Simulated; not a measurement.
Ionisation ladder of lead, from Pb XLV to Pb LXVI. Each ion is in the ground configuration listed by NIST, and IE = E(next ion) - E(this ion). Calculated with a radial shooting solver on a logarithmic mesh with Libxc functionals: Dirac Kohn-Sham, exchange-only PBE, spin-unpolarised, spherical densities, finite nucleus; open shells fill j = l - 1/2 first; Fermi nuclear charge, rms radius 5.5012 fm.

Pb XLV: configuration [Kr] 4d2; E (hartree) -19633.5848; IE, Delta-SCF (eV) 2229.9; -e(HOMO) (eV) 2197.6; HOMO 4d3/2; <r> HOMO (bohr) 0.356; IE, NIST (eV) 2230; kind theory; error (eV) -0.1
Pb XLVI: configuration [Kr] 4d1; E (hartree) -19551.6359; IE, Delta-SCF (eV) 2295.0; -e(HOMO) (eV) 2262.4; HOMO 4d3/2; <r> HOMO (bohr) 0.353; IE, NIST (eV) 2292; kind theory; error (eV) +3.0
Pb XLVII: configuration [Kr]; E (hartree) -19467.2956; IE, Delta-SCF (eV) 2545.4; -e(HOMO) (eV) 2513.8; HOMO 4p3/2; <r> HOMO (bohr) 0.364; IE, NIST (eV) 2543; kind theory; error (eV) +2.4
Pb XLVIII: configuration [Ar] 3d10 4s2 4p5; E (hartree) -19373.7534; IE, Delta-SCF (eV) 2608.8; -e(HOMO) (eV) 2577.1; HOMO 4p3/2; <r> HOMO (bohr) 0.362; IE, NIST (eV) 2605; kind theory; error (eV) +3.8
Pb XLIX: configuration [Ar] 3d10 4s2 4p4; E (hartree) -19277.8816; IE, Delta-SCF (eV) 2672.4; -e(HOMO) (eV) 2640.6; HOMO 4p3/2; <r> HOMO (bohr) 0.361; IE, NIST (eV) 2671; kind theory; error (eV) +1.4
Pb L: configuration [Ar] 3d10 4s2 4p3; E (hartree) -19179.6715; IE, Delta-SCF (eV) 2736.3; -e(HOMO) (eV) 2704.3; HOMO 4p3/2; <r> HOMO (bohr) 0.359; IE, NIST (eV) 2735; kind theory; error (eV) +1.3
Pb LI: configuration [Ar] 3d10 4s2 4p2; E (hartree) -19079.1156; IE, Delta-SCF (eV) 2974.8; -e(HOMO) (eV) 2940.6; HOMO 4p1/2; <r> HOMO (bohr) 0.336; IE, NIST (eV) 2965; kind theory; error (eV) +9.8
Pb LII: configuration [Ar] 3d10 4s2 4p1; E (hartree) -18969.7953; IE, Delta-SCF (eV) 3043.2; -e(HOMO) (eV) 3009.0; HOMO 4p1/2; <r> HOMO (bohr) 0.334; IE, NIST (eV) 3036; kind theory; error (eV) +7.2
Pb LIII: configuration [Ar] 3d10 4s2; E (hartree) -18857.9583; IE, Delta-SCF (eV) 3226.8; -e(HOMO) (eV) 3192.9; HOMO 4s1/2; <r> HOMO (bohr) 0.338; IE, NIST (eV) 3211; kind theory; error (eV) +15.8
Pb LIV: configuration [Ar] 3d10 4s1; E (hartree) -18739.3768; IE, Delta-SCF (eV) 3295.0; -e(HOMO) (eV) 3260.8; HOMO 4s1/2; <r> HOMO (bohr) 0.336; IE, NIST (eV) 3282; kind semi-emp.; error (eV) +12.9
Pb LV: configuration [Ar] 3d10; E (hartree) -18618.2879; IE, Delta-SCF (eV) 5413.8; -e(HOMO) (eV) 5340.6; HOMO 3d5/2; <r> HOMO (bohr) 0.156; IE, NIST (eV) 5414; kind theory; error (eV) -0.2
Pb LVI: configuration [Ar] 3d9; E (hartree) -18419.3342; IE, Delta-SCF (eV) 5561.2; -e(HOMO) (eV) 5487.2; HOMO 3d5/2; <r> HOMO (bohr) 0.155; IE, NIST (eV) 5555; kind theory; error (eV) +6.2
Pb LVII: configuration [Ar] 3d8; E (hartree) -18214.9650; IE, Delta-SCF (eV) 5710.0; -e(HOMO) (eV) 5635.3; HOMO 3d5/2; <r> HOMO (bohr) 0.154; IE, NIST (eV) 5703; kind theory; error (eV) +7.0
Pb LVIII: configuration [Ar] 3d7; E (hartree) -18005.1272; IE, Delta-SCF (eV) 5860.2; -e(HOMO) (eV) 5784.9; HOMO 3d5/2; <r> HOMO (bohr) 0.153; IE, NIST (eV) 5862; kind theory; error (eV) -1.8
Pb LIX: configuration [Ar] 3d6; E (hartree) -17789.7688; IE, Delta-SCF (eV) 6011.8; -e(HOMO) (eV) 5935.8; HOMO 3d5/2; <r> HOMO (bohr) 0.152; IE, NIST (eV) 6015; kind theory; error (eV) -3.2
Pb LX: configuration [Ar] 3d5; E (hartree) -17568.8380; IE, Delta-SCF (eV) 6164.8; -e(HOMO) (eV) 6088.1; HOMO 3d5/2; <r> HOMO (bohr) 0.151; IE, NIST (eV) 6162; kind theory; error (eV) +2.8
Pb LXI: configuration [Ar] 3d4; E (hartree) -17342.2845; IE, Delta-SCF (eV) 6444.9; -e(HOMO) (eV) 6365.4; HOMO 3d3/2; <r> HOMO (bohr) 0.146; IE, NIST (eV) 6442; kind theory; error (eV) +2.9
Pb LXII: configuration [Ar] 3d3; E (hartree) -17105.4374; IE, Delta-SCF (eV) 6604.8; -e(HOMO) (eV) 6524.7; HOMO 3d3/2; <r> HOMO (bohr) 0.145; IE, NIST (eV) 6597; kind theory; error (eV) +7.8
Pb LXIII: configuration [Ar] 3d2; E (hartree) -16862.7138; IE, Delta-SCF (eV) 6766.1; -e(HOMO) (eV) 6685.3; HOMO 3d3/2; <r> HOMO (bohr) 0.144; IE, NIST (eV) 6767; kind theory; error (eV) -0.9
Pb LXIV: configuration [Ar] 3d1; E (hartree) -16614.0639; IE, Delta-SCF (eV) 6928.7; -e(HOMO) (eV) 6847.2; HOMO 3d3/2; <r> HOMO (bohr) 0.143; IE, NIST (eV) 6924; kind theory; error (eV) +4.7
Pb LXV: configuration [Ar]; E (hartree) -16359.4399; IE, Delta-SCF (eV) 7373.8; -e(HOMO) (eV) 7303.9; HOMO 3p3/2; <r> HOMO (bohr) 0.166; IE, NIST (eV) 7362; kind theory; error (eV) +11.8
Pb LXVI: configuration [Ne] 3s2 3p5; E (hartree) -16088.4571; IE, Delta-SCF (eV) 7513.9; -e(HOMO) (eV) 7443.8; HOMO 3p3/2; <r> HOMO (bohr) 0.166; IE, NIST (eV) 7500; kind theory; error (eV) +13.9

Reference values: NIST Atomic Spectra Database (exp. = measured, semi-emp. = semi-empirical, theory = theoretical value adopted there). The ionisation energy per charge of the ion left behind rises most, in proportion, at Pb LV ([Ar] 3d10), from 61.018 to 98.433 eV. Spin polarisation and multiplet splitting are left out, so open shells lie too high by an amount that depends on their filling.

Beside tabulated values, note that spin-unpolarised runs miss the spin-polarisation part of the exchange energy of open shells.

Time and hardware: 23 timed runs behind this took 0.04 to 0.09 s of wall time each (median 0.06 s), on one thread (processor not recorded).
